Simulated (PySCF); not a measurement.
# Unknowns

Method: GIAO PBE0/pcSseg-1 shieldings, GFN2-xTB structure, in PySCF (fast rotation and ring inversion assumed for equivalent nuclei, relativity neglected, in vacuum, a single conformation).

References, each an isolated molecule treated in the same way: ¹H (σ = 31.72 ppm) and ¹³C (σ = 186.93 ppm) against TMS. Where no couplings were computed, multiplicities follow the n + 1 count of equivalent neighbours, and m marks all less simple cases (inequivalent or close neighbours, rings, F or P nearby). Shifts are as computed. Against solution values, carbons near 30 ppm lie about +3 ppm off and those near 130 ppm about +5 ppm. Of 1211 compounds with measured shifts, 218 miss one by over three times the rms of a fit or turn the order of signals round; such compounds aren't used in these exercises.

Q: C$_{6}$H$_{8}$N$_{2}$. ¹H NMR (400 MHz, computed): δ 7.53 (m, 1H), 7.53 (m, 1H), 6.29 (m, 1H), 3.32 (m, 1H), 1.54 (m, 2H), 0.85 (m, 2H). ¹³C{¹H} NMR (computed): δ 142.3, 133.1, 110.3, 34.6, 9.9. Give a structure.

A: `n1(C2CC2)nccc1`. Rings plus π bonds: 4 (2 rings in the answer). 5 carbon signals for 6 carbons: some carbons are equivalent by symmetry or fast rotation. Carbon types of the structure: 4 × CH, 2 × CH2, which accounts for all hydrogens. δC 142.3, 133.1: aromatic CH next to a ring nitrogen. δC 110.3: aromatic CH. δH 6.29: hydrogen on an aromatic CH; aromatic region. δH 3.32, 1.54, 0.85: hydrogen on a three-membered-ring carbon.

The shifts were computed for this structure.

Q: C$_{6}$H$_{8}$N$_{2}$. ¹H NMR (300 MHz, computed): δ 9.32 (d, 1H), 7.18 (d, 1H), 2.84 (s, 3H), 2.32 (s, 3H). ¹³C{¹H} NMR (computed): δ 162.9 (C), 154.7 (CH), 139.5 (C), 130.5 (CH), 23.8 (CH3), 21.7 (CH3). What is it?

A: `Cc1ccnnc1C`. Rings plus π bonds: 4 (1 ring in the answer). 6 carbon signals for 6 carbons: no two carbons are equivalent. Carbon types of the structure: 2 × C, 2 × CH, 2 × CH3, which accounts for all hydrogens. δC 154.7: aromatic CH next to a ring nitrogen; the adjacent pyridine-type nitrogen withdraws density from it. δC 139.5: substituted aromatic carbon. δC 130.5: aromatic CH; the aromatic region. δH 9.32: hydrogen on an aromatic CH next to a ring nitrogen; ring current plus the neighbouring ring nitrogen.

The data come from this structure; uniqueness wasn't tested.

Run times: of two timed runs behind this (PBE0/pcSseg-1 NMR shielding; inputs of 16 atoms), the shorter took 42 s of wall time and the longer 66 s, on one thread (processor not recorded).
